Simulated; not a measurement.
Values are calculated unless marked as measured or tabulated.
The radium ion Ra+, 87 electrons, occupied as [Rn] 7s1.

Code: a radial shooting solver on a logarithmic mesh with Libxc functionals. Model: Dirac Kohn-Sham, PBE, spin-unpolarised, spherical densities, point nucleus.

Energy parts (eV):
| part | energy |
|---|---|
| total | -681647.24 |
| kinetic | 817725.60 |
| electron-nucleus | -1744041.72 |
| Hartree | 256684.62 |
| exchange-correlation | -12015.73 |

Orbitals (lengths in bohr, moments of r in powers of bohr):
orbital  occ.  eigenvalue (eV)      <r^2>
1s1/2       2        -104028.9  0.0002958
2s1/2       2        -19102.04   0.004392
2p1/2       2        -18388.26   0.003055
2p3/2       4        -15311.58   0.004227
3s1/2       2        -4741.409    0.02841
3p1/2       2        -4418.462    0.02565
3p3/2       4        -3718.075    0.03185
3d3/2       4        -3200.205    0.02405
3d5/2       6        -3055.052    0.02571
4s1/2       2        -1167.254     0.1334
4p1/2       2        -1023.999     0.1340
4p3/2       4        -845.7047     0.1628
4d3/2       4        -615.6671     0.1647
4d5/2       6        -582.5679     0.1742
4f5/2       6        -281.4904     0.1749
4f7/2       8        -273.2613     0.1799
5s1/2       2        -247.0213     0.5997
5p1/2       2        -193.8355     0.6631
5p3/2       4        -154.7449     0.8105
5d3/2       4         -77.7860      1.092
5d5/2       6         -72.2391      1.163
6s1/2       2         -40.4051      3.143
6p1/2       2         -26.3522      4.107
6p3/2       4         -20.6786      5.255
7s1/2       1          -7.6969      20.75

The highest occupied level is 7s1/2 at -7.697 eV. For comparison, the ionisation energy in NIST's Atomic Spectra Database is 10.147 eV (measured). In exact Kohn-Sham theory the highest level is minus the ionisation energy, but local and semilocal functionals leave it too shallow, through self-interaction and a potential that decays too fast; potentials with the right tail come closer. Summed over all electrons, <r^2> = 79.28 bohr^2, which gives a Langevin (diamagnetic) susceptibility term of -62.8 x 10^-6 cm^3/mol. The density falls to 0.001 e/bohr^3 at r = 4.78 bohr.

Beside tabulated values, note that spin-unpolarised runs miss the spin-polarisation part of the exchange energy of open shells.

The calculation behind this needed 0.26 s of wall time on one thread (processor not recorded).
